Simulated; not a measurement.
Compare A (`B[C@@H]1C[Si@@H]1F`) with its isomer B (`B[Si@@H]1C[C@H]1F`).

Calculated with an electronic-structure code (gas phase, PBE0-D4/def2-TZVP geometries, no zero-point term in ΔE). CCSD(T)/CBS adds triple-zeta CCSD(T) − MP2 to the extrapolated MP2 energy (def2 sets, frozen cores). Functionals use def2-TZVPP. B3LYP here is the variant with VWN-RPA as its local correlation; programs differ in this.

Which isomer does CCSD(T)/CBS put lower? Give the gap. (An estimate is asked.)

The program gave: A, by 280.8 kJ/mol.

Give E(B) − E(A) in kJ/mol with B3LYP-D4, CCSD/def2-TZVPP, B3LYP, PBE-D4, CCSD(T)/def2-TZVPP, MP2/def2-TZVPP, B2PLYP. (An estimate is asked.)

Computed: B3LYP-D4 264.3, CCSD/def2-TZVPP 279.6, B3LYP 262.0, PBE-D4 244.1, CCSD(T)/def2-TZVPP 275.4, MP2/def2-TZVPP 295.6, B2PLYP 274.7. None reverses the order clearly.

Largest T1 diagnostic: 0.017.

From PBE to PBE0 (25 % exact exchange), in def2-TZVPP and without D4, E(B) − E(A) moves by +17.2 kJ/mol.

Wall-clock times of runs on species here (11 atoms): PBE-D4/def2-TZVPP single point (2 runs), 2.6 to 4.2 s each; CCSD(T)/def2-TZVPP single point (2 runs), 2.3 to 3.3 min each. They ran on 4 threads of Arm Neoverse N1 or Arm Neoverse V1. The hosts were shared, so the times are rough. The program was a development build.
